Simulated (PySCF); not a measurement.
PySCF input (PW6B95/def2-TZVPD):

```python
from pyscf import gto, scf, dft

mol = gto.M(
    atom='''
    C    -0.00000000   -0.00000000   -0.63123353
    N     0.00000000    0.00000000    0.54105731
    ''',
    basis='def2-tzvpd',
    charge=1,
    spin=0,
    verbose=4,
)

mf = dft.RKS(mol, xc='pw6b95').density_fit(auxbasis='def2-universal-jkfit')
mf.grids.level = 3
mf.conv_tol = 1e-9
mf.max_cycle = 100
mf.max_memory = 1500
mf.kernel()
if not mf.converged:
    mf = mf.newton()
    mf.kernel(mf.make_rdm1())
mf.analyze()
```

End of the output:

```
Extra cycle  E= -92.3055627416137  delta_E= 7.45e-11  |g|= 1.98e-05  |ddm|= 1.28e-05
converged SCF energy = -92.3055627416137
**** SCF Summaries ****
Total Energy =                         -92.305562741613727
Nuclear Repulsion Energy =              18.958983641499753
One-electron Energy =                 -156.746314636787133
Two-electron Energy =                   45.481768253673650
Two-electron Coulomb Energy =           57.345558141622860
DFT Exchange-Correlation Energy =      -11.863789887949213
HOMO-LUMO gap [eV] =                     3.000707728794840
**** MO energy ****
MO #1   energy= -14.9829501140658  occ= 2
MO #2   energy= -10.8841135238441  occ= 2
MO #3   energy= -1.379560994694    occ= 2
MO #4   energy= -0.871343740772495 occ= 2
MO #5   energy= -0.790149564422067 occ= 2
MO #6   energy= -0.790149564422062 occ= 2
MO #7   energy= -0.679875588425787 occ= 0
MO #8   energy= -0.370017372035216 occ= 0
MO #9   energy= -0.370017372035145 occ= 0
MO #10  energy= -0.158116645461323 occ= 0
MO #11  energy= -0.1136792967513   occ= 0
MO #12  energy= -0.0619991389630035 occ= 0
MO #13  energy= -0.0619991389629841 occ= 0
MO #14  energy= -0.0393869004052526 occ= 0
MO #15  energy= -0.0243593413451659 occ= 0
MO #16  energy= -0.0243593351856016 occ= 0
MO #17  energy= 0.0182678518958892 occ= 0
MO #18  energy= 0.0182678518959326 occ= 0
MO #19  energy= 0.0893270980576979 occ= 0
MO #20  energy= 0.126402294558186  occ= 0
MO #21  energy= 0.158377082553552  occ= 0
MO #22  energy= 0.169875959979715  occ= 0
MO #23  energy= 0.169875959979719  occ= 0
MO #24  energy= 0.173878212605546  occ= 0
MO #25  energy= 0.173878253829872  occ= 0
MO #26  energy= 0.333145289680914  occ= 0
MO #27  energy= 0.403146756585979  occ= 0
MO #28  energy= 0.418676003303582  occ= 0
MO #29  energy= 0.418676003303631  occ= 0
MO #30  energy= 0.511401951433981  occ= 0
MO #31  energy= 0.511402042115037  occ= 0
MO #32  energy= 0.548852607186735  occ= 0
MO #33  energy= 0.619020657560359  occ= 0
MO #34  energy= 0.619020657560416  occ= 0
MO #35  energy= 0.883238964543974  occ= 0
MO #36  energy= 1.03082144050503   occ= 0
MO #37  energy= 1.03082156650225   occ= 0
MO #38  energy= 1.11550939378828   occ= 0
MO #39  energy= 1.12512776683487   occ= 0
MO #40  energy= 1.12512776683491   occ= 0
MO #41  energy= 1.22277051092173   occ= 0
MO #42  energy= 1.22277051092173   occ= 0
MO #43  energy= 1.25559042892766   occ= 0
MO #44  energy= 1.58210382084658   occ= 0
MO #45  energy= 2.0064670428589    occ= 0
MO #46  energy= 2.00646704285892   occ= 0
MO #47  energy= 2.02253451206071   occ= 0
MO #48  energy= 2.25705238705964   occ= 0
MO #49  energy= 2.25705238705968   occ= 0
MO #50  energy= 2.35842862084612   occ= 0
MO #51  energy= 2.35842915119938   occ= 0
MO #52  energy= 2.58125988846888   occ= 0
MO #53  energy= 2.58125988846888   occ= 0
MO #54  energy= 2.58509040938777   occ= 0
MO #55  energy= 2.63616999565063   occ= 0
MO #56  energy= 2.63617011144852   occ= 0
MO #57  energy= 2.9489817836901    occ= 0
MO #58  energy= 2.94898178369017   occ= 0
MO #59  energy= 3.13487995970569   occ= 0
MO #60  energy= 3.53635111732013   occ= 0
MO #61  energy= 3.54383453753685   occ= 0
MO #62  energy= 3.54383453753691   occ= 0
MO #63  energy= 4.031778646262     occ= 0
MO #64  energy= 4.03177992420836   occ= 0
MO #65  energy= 4.25318815505865   occ= 0
MO #66  energy= 4.25319030446383   occ= 0
MO #67  energy= 4.39414625537434   occ= 0
MO #68  energy= 4.39414625537435   occ= 0
MO #69  energy= 4.91874723613607   occ= 0
MO #70  energy= 4.965638639519     occ= 0
MO #71  energy= 4.96563863951904   occ= 0
MO #72  energy= 5.23636540838685   occ= 0
MO #73  energy= 21.5834771361852   occ= 0
MO #74  energy= 31.634666620491    occ= 0
 ** Mulliken pop on meta-lowdin orthogonal AOs  **
 ** Mulliken pop  **
pop of  0 C 1s            1.99994
pop of  0 C 2s            1.09037
pop of  0 C 3s            0.01093
pop of  0 C 4s            0.00050
pop of  0 C 5s            0.00017
pop of  0 C 6s            0.00002
pop of  0 C 2px           0.84561
pop of  0 C 2py           0.84561
pop of  0 C 2pz           0.48549
pop of  0 C 3px           0.01192
pop of  0 C 3py           0.01192
pop of  0 C 3pz           0.00753
pop of  0 C 4px           0.00006
pop of  0 C 4py           0.00006
pop of  0 C 4pz           0.00131
pop of  0 C 3dxy          0.00000
pop of  0 C 3dyz          0.00295
pop of  0 C 3dz^2         0.00466
pop of  0 C 3dxz          0.00295
pop of  0 C 3dx2-y2       0.00000
pop of  0 C 4dxy          0.00000
pop of  0 C 4dyz          0.00034
pop of  0 C 4dz^2         0.00005
pop of  0 C 4dxz          0.00034
pop of  0 C 4dx2-y2       0.00000
pop of  0 C 5dxy          0.00000
pop of  0 C 5dyz          0.00023
pop of  0 C 5dz^2         0.00018
pop of  0 C 5dxz          0.00023
pop of  0 C 5dx2-y2       0.00000
pop of  0 C 4f-3          0.00000
pop of  0 C 4f-2          0.00000
pop of  0 C 4f-1          0.00058
pop of  0 C 4f+0          0.00109
pop of  0 C 4f+1          0.00058
pop of  0 C 4f+2          0.00000
pop of  0 C 4f+3          0.00000
pop of  1 N 1s            1.99994
pop of  1 N 2s            1.46723
pop of  1 N 3s            0.00927
pop of  1 N 4s            0.00009
pop of  1 N 5s            0.00006
pop of  1 N 6s            0.00005
pop of  1 N 2px           1.12628
pop of  1 N 2py           1.12628
pop of  1 N 2pz           0.90687
pop of  1 N 3px           0.00609
pop of  1 N 3py           0.00609
pop of  1 N 3pz           0.00294
pop of  1 N 4px           0.00040
pop of  1 N 4py           0.00040
pop of  1 N 4pz           0.00001
pop of  1 N 3dxy          0.00000
pop of  1 N 3dyz          0.00391
pop of  1 N 3dz^2         0.00926
pop of  1 N 3dxz          0.00391
pop of  1 N 3dx2-y2       0.00000
pop of  1 N 4dxy          0.00000
pop of  1 N 4dyz          0.00006
pop of  1 N 4dz^2         0.00082
pop of  1 N 4dxz          0.00006
pop of  1 N 4dx2-y2       0.00000
pop of  1 N 5dxy          0.00000
pop of  1 N 5dyz          0.00092
pop of  1 N 5dz^2         0.00008
pop of  1 N 5dxz          0.00092
pop of  1 N 5dx2-y2       0.00000
pop of  1 N 4f-3          0.00000
pop of  1 N 4f-2          0.00000
pop of  1 N 4f-1          0.00064
pop of  1 N 4f+0          0.00116
pop of  1 N 4f+1          0.00064
pop of  1 N 4f+2          0.00000
pop of  1 N 4f+3          0.00000
 ** Mulliken atomic charges  **
charge of    0C =      0.67440
charge of    1N =      0.32560

WARN: System has nonzero charge 1; the dipole moment is origin-dependent.
Location of origin: [0. 0. 0.]

Dipole moment(X, Y, Z, Debye): -0.00000, -0.00000, -2.00568
```

At this geometry wB97M-V/def2-TZVPD puts the triplet 1.06 eV below the closed-shell singlet. That order is a failure of single-determinant DFT: the ground state of CN⁺ is the ¹Σ⁺ singlet, which, like that of isoelectronic C₂, is strongly multireference.
